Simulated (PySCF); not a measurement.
The aim was a calculation of H3Al, triplet, geometry from GFN2-xTB (such geometries of metal compounds can be far from the true shape) (a higher spin typed on purpose: for a closed-shell molecule this is an excited state) with CCSD/STO-3G (PySCF).

PySCF was given this input:
```python
from pyscf import gto, scf, cc

mol = gto.M(
    atom='''
Al   -0.008521    0.116017    0.094059
H     0.592355   -1.441775    0.613279
H    -0.412095    1.227768   -0.982922
H    -0.069489   -1.294210   -0.853122
''',
    basis='sto-3g',
    charge=0,
    spin=2,
    verbose=4,
    unit='Bohr',
)

mf = scf.UHF(mol)
mf.kernel()

mycc = cc.CCSD(mf)
mycc.kernel()
print('E(CCSD) = %.10f' % mycc.e_tot)
```

What the program printed (banner, timings and long lists left out):

```
PySCF version 2.14.0

[INPUT] verbose = 4
[INPUT] num. atoms = 4
[INPUT] num. electrons = 16
[INPUT] charge = 0
[INPUT] spin (= nelec alpha-beta = 2S) = 2
[INPUT] symmetry False subgroup None
[INPUT] Mole.unit = Bohr
[INPUT] Symbol           X                Y                Z      unit          X                Y                Z       unit  Magmom
[INPUT]  1 Al    -0.004509119014   0.061393552479   0.049773879282 AA   -0.008521000000   0.116017000000   0.094059000000 Bohr   0.0
[INPUT]  2 H      0.313460766775  -0.762954473274   0.324533270736 AA    0.592355000000  -1.441775000000   0.613279000000 Bohr   0.0
[INPUT]  3 H     -0.218071282734   0.649706845897  -0.520139922512 AA   -0.412095000000   1.227768000000  -0.982922000000 Bohr   0.0
[INPUT]  4 H     -0.036771995210  -0.684866438145  -0.451452720534 AA   -0.069489000000  -1.294210000000  -0.853122000000 Bohr   0.0

nuclear repulsion = 24.5266876104765
number of shells = 8
number of NR pGTOs = 36
number of NR cGTOs = 12
basis = sto-3g
ecp = {}

******** <class 'pyscf.scf.uhf.UHF'> ********
method = UHF
initial guess = minao
damping factor = 0
level_shift factor = 0
DIIS = <class 'pyscf.scf.diis.CDIIS'>
diis_start_cycle = 1
diis_space = 8
diis_damp = 0
SCF conv_tol = 1e-09
SCF conv_tol_grad = None
SCF max_cycles = 50
direct_scf = True
direct_scf_tol = 1e-13
number electrons alpha = 9  beta = 7
Set gradient conv threshold to 3.16228e-05
init E= -241.202347423476

cycle= 1 E= -239.284473546189  delta_E= 1.92  |g|= 0.132  |ddm|= 2.32
cycle= 2 E= -239.300814501192  delta_E= -0.0163  |g|= 0.0377  |ddm|= 0.361
cycle= 3 E= -239.30268871491  delta_E= -0.00187  |g|= 0.0129  |ddm|= 0.132
cycle= 4 E= -239.302995646205  delta_E= -0.000307  |g|= 0.00381  |ddm|= 0.0618
cycle= 5 E= -239.30302827707  delta_E= -3.26e-05  |g|= 0.000774  |ddm|= 0.023
cycle= 6 E= -239.303030063659  delta_E= -1.79e-06  |g|= 0.00028  |ddm|= 0.00537
cycle= 7 E= -239.303030410156  delta_E= -3.46e-07  |g|= 0.000115  |ddm|= 0.00303
cycle= 8 E= -239.303030479041  delta_E= -6.89e-08  |g|= 3.55e-05  |ddm|= 0.00169
cycle= 9 E= -239.303030485052  delta_E= -6.01e-09  |g|= 8.42e-06  |ddm|= 0.0005
cycle= 10 E= -239.303030485303  delta_E= -2.51e-10  |g|= 2.14e-06  |ddm|= 9.05e-05
Extra cycle  E= -239.303030485311  delta_E= -8.24e-12  |g|= 1.27e-06  |ddm|= 8.98e-06
converged SCF energy = -239.303030485311  <S^2> = 2.0193639  2S+1 = 3.0128816

******** <class 'pyscf.cc.uccsd.UCCSD'> ********
CC2 = 0
CCSD nocc = (np.int64(9), np.int64(7)), nmo = (12, 12)
max_cycle = 50
direct = 0
conv_tol = 1e-07
conv_tol_normt = 1e-06
diis_space = 6
diis_start_cycle = 0
diis_start_energy_diff = 1e+09
Init t2, MP2 energy = -0.0255726817693424
Init E_corr(UCCSD) = -0.0255726817713162
cycle = 1  E_corr(UCCSD) = -0.0336540468075851  dE = -0.00808136504  norm(t1,t2) = 0.0396736
cycle = 2  E_corr(UCCSD) = -0.0367722200247115  dE = -0.00311817322  norm(t1,t2) = 0.0197188
cycle = 3  E_corr(UCCSD) = -0.0394882295685651  dE = -0.00271600954  norm(t1,t2) = 0.0110056
cycle = 4  E_corr(UCCSD) = -0.0394249370014251  dE = 6.32925671e-05  norm(t1,t2) = 0.00298939
cycle = 5  E_corr(UCCSD) = -0.0394925853646457  dE = -6.76483632e-05  norm(t1,t2) = 0.000874643
cycle = 6  E_corr(UCCSD) = -0.0394745135633777  dE = 1.80718013e-05  norm(t1,t2) = 0.000289553
cycle = 7  E_corr(UCCSD) = -0.0394830361712581  dE = -8.52260788e-06  norm(t1,t2) = 0.000102648
cycle = 8  E_corr(UCCSD) = -0.0394813841696849  dE = 1.65200157e-06  norm(t1,t2) = 3.92457e-05
cycle = 9  E_corr(UCCSD) = -0.0394812373962431  dE = 1.46773442e-07  norm(t1,t2) = 1.38243e-05
cycle = 10  E_corr(UCCSD) = -0.0394814416733955  dE = -2.04277152e-07  norm(t1,t2) = 6.16773e-06
cycle = 11  E_corr(UCCSD) = -0.0394814966712411  dE = -5.49978456e-08  norm(t1,t2) = 1.90759e-06
cycle = 12  E_corr(UCCSD) = -0.0394814545275696  dE = 4.21436715e-08  norm(t1,t2) = 6.91747e-07
UCCSD converged
E(UCCSD) = -239.342511939839  E_corr = -0.03948145452756956
E(CCSD) = -239.3425119398
```

Problem. Diagnose this run.

Solution. unit='Bohr' was typed over coordinates in ångström. The run ends without an error, but with the wrong result: -239.34251 Eh against -240.53785 Eh for the correct input (750.1 kcal/mol). Signs: nuclear repulsion 24.53 Eh in place of 12.98 Eh; <S^2> 2.02 in place of 2.04. Mend: drop the unit.
```diff
     spin=2,
-    unit='Bohr',
 )
```
